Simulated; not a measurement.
`CCNc1ccccc1` + `BNCO` → `BNCOC` + `CNc1ccccc1`  (substitution at a C–C bond)

Gas-phase electronic energies from the program, PBE0-D4/def2-TZVP geometries. CBS: MP2 limit from def2 TZ/QZ plus the TZ coupled-cluster correction, frozen cores. DFT in def2-TZVPP. B3LYP here is the variant with VWN-RPA as its local correlation; programs differ in this. One conformer a species, not always the lowest.

`CCNc1ccccc1`:

Cartesian coordinates in Å:
```
C 0.788 -2.983 -1.257
C 0.339 -1.958 -0.238
N 0.202 -0.664 -0.854
C -0.096 0.464 -0.120
C 0.056 1.729 -0.702
C -0.271 2.873 -0.003
C -0.760 2.797 1.296
C -0.910 1.549 1.878
C -0.581 0.392 1.189
H 0.076 -3.048 -2.083
H 1.768 -2.725 -1.669
H 0.872 -3.969 -0.798
H 1.047 -1.931 0.605
H -0.630 -2.259 0.178
H 0.821 -0.503 -1.632
H 0.429 1.802 -1.720
H -0.143 3.840 -0.478
H -1.017 3.696 1.843
H -1.286 1.467 2.892
H -0.703 -0.569 1.672
```

`BNCO`:

```xyz
10

B     0.930   -1.032   -0.735
N     0.121   -0.561    0.289
C    -0.226    0.812    0.537
O    -1.598    1.059    0.387
H     1.407   -0.240   -1.497
H     1.125   -2.208   -0.830
H    -0.307   -1.206    0.938
H     0.381    1.427   -0.136
H     0.003    1.088    1.570
H    -1.837    0.861   -0.524
```

`BNCOC`:

Z-matrix (Å, degrees):
```
C
N 1 1.425
O 1 1.404 2 109.3
H 1 1.102 2 110.8 3 -120.3
H 1 1.098 2 108.4 3 120.9
B 2 1.387 1 126.1 3 -110.9
H 2 1.009 1 113.6 3 65.9
C 3 1.402 1 112.0 2 -176.7
H 6 1.196 2 118.9 1 178.8
H 6 1.197 2 118.7 1 -1.9
H 8 1.099 3 111.6 1 59.9
H 8 1.090 3 107.4 1 179.3
H 8 1.099 3 111.6 1 -61.5
```

`CNc1ccccc1`:

Cartesian coordinates in Å:
```
C 2.182 -0.808 -1.244
N 0.800 -0.479 -1.457
C -0.014 -0.078 -0.420
C 0.355 -0.244 0.917
C -0.511 0.133 1.934
C -1.748 0.688 1.652
C -2.114 0.862 0.322
C -1.265 0.486 -0.699
H 2.275 -1.710 -0.632
H 2.648 -1.017 -2.206
H 2.748 -0.006 -0.750
H 0.590 -0.050 -2.342
H 1.318 -0.669 1.168
H -0.203 -0.008 2.964
H -2.416 0.982 2.451
H -3.077 1.297 0.077
H -1.567 0.620 -1.734
```

```
   level  ΔE (kJ/mol)
 PBE0-D4         54.4
B3LYP-D4         48.9
```

(1) What does CCSD(T)/CBS give? (Estimate.)

Largest T1 diagnostic among the species: 0.012.

Results:

(1) The program gave: +57.0 kJ/mol. The listed levels differ from it by -2.6, -8.1 kJ/mol.

In def2-TZVPP, CCSD(T) changes the Hartree–Fock value by +9.6 kJ/mol (the triples alone add +0.6 kJ/mol) and MP2 changes it by +13.2 kJ/mol.

CCSD(T)/CBS has its own doubt, a few kJ/mol and more with outer-core shells, so smaller differences from it don't rank the levels.

Wall-clock times of runs on species here (10 to 20 atoms): PBE0-D4/def2-TZVPP single point (4 runs), 2.8 to 4.2 s each on 2 to 4 threads, plus one NVIDIA H100 GPU for 2 of the runs; B3LYP-D4/def2-TZVPP single point (4 runs), 3.6 to 5.5 s each on 2 to 4 threads, plus one NVIDIA H100 GPU for 2 of the runs; PBE0-D4/def2-TZVP relaxation (4 runs), 18 to 35 s each on 2 to 4 threads, plus one NVIDIA H100 GPU for 2 of the runs; CCSD(T)/def2-TZVPP single point (4 runs), 24 s to 4 min each on 2 to 4 threads, plus one NVIDIA H100 GPU for 2 of the runs; PBE0-D4/def2-TZVP vibrational analysis, 1.9 min on 2 threads. They ran on AMD EPYC 7R13 or Arm Neoverse V1. The hosts and some GPUs were shared, and the program was a development build.
